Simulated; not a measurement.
Basis sets compared for AlMe2(k2-BH4) (C₂H₁₀AlB). The state is a singlet with charge 0. Geometry r2SCAN-D4/def2-SVP. The program on 4 threads of Arm Neoverse V2 on a shared host; times are rough, and most runs start from earlier orbitals.

```
atom    x (Å)    y (Å)    z (Å)
 Al1  -0.1693  -0.0334  -0.0537
  C2  -0.8991  -1.7826   0.3927
  H3  -1.8244  -1.6945   0.9887
  H4  -0.1926  -2.4015   0.9690
  H5  -1.1715  -2.3500  -0.5145
  C6  -1.0569   1.3852  -1.0492
  H7  -0.4491   2.3023  -1.1120
  H8  -2.0250   1.6580  -0.5940
  H9  -1.2823   1.0689  -2.0830
 B10   1.8699   0.3811   0.6299
 H11   2.4828  -0.4564   1.2489
 H12   2.3806   1.4489   0.3862
 H13   0.7927   0.6196   1.2849
 H14   1.5443  -0.1456  -0.4940
```

Binding counts from free atoms (Al doublet, C triplet, H doublet, B doublet) in the same basis, without a counterpoise term.

| level | functions | energy (Eh) | HOMO (eV) | LUMO (eV) | binding per atom (eV) | wall time |
| --- | --- | --- | --- | --- | --- | --- |
| HF/STO-3G | 34 | -344.0501 | -9.66 | 8.28 | 3.85 | 0.1 s |
| HF/6-31G | 60 | -348.0684 | -11.19 | 2.61 | 2.64 | 0.2 s |
| HF/def2-TZVP | 190 | -348.2080 | -11.17 | 2.47 | 2.76 | 0.75 s |
| PBE-D4/def2-SVP | 110 | -349.0576 | -6.74 | -1.16 | 3.59 | 0.8 s |
| PBE-D4/def2-TZVP (with forces) | 190 | -349.2655 | -6.80 | -1.22 | 3.58 | 1.6 s |
| r2SCAN-D4/def2-TZVP | 190 | -349.4733 | -7.07 | -0.85 | 3.58 | 2.7 s |
| PBE0-D4/def2-SVP | 110 | -349.1177 | -8.07 | -0.34 | 3.58 | 0.8 s |
| PBE0-D4/def2-TZVP | 190 | -349.3186 | -8.08 | -0.38 | 3.56 | 1.7 s |

Problem. Estimate the rows for PBE-D4/def2-TZVPD, r2SCAN-D4/def2-TZVPD, PBE0-D4/def2-TZVPD.

Solution. 
```csv
level,functions,energy (Eh),HOMO (eV),LUMO (eV),binding per atom (eV),wall time
PBE-D4/def2-TZVPD,244,-349.2662,-6.81,-1.23,3.58,2.4 s
r2SCAN-D4/def2-TZVPD,244,-349.4738,-7.07,-0.86,3.58,3.9 s
PBE0-D4/def2-TZVPD,244,-349.3191,-8.09,-0.42,3.56,2.6 s
```
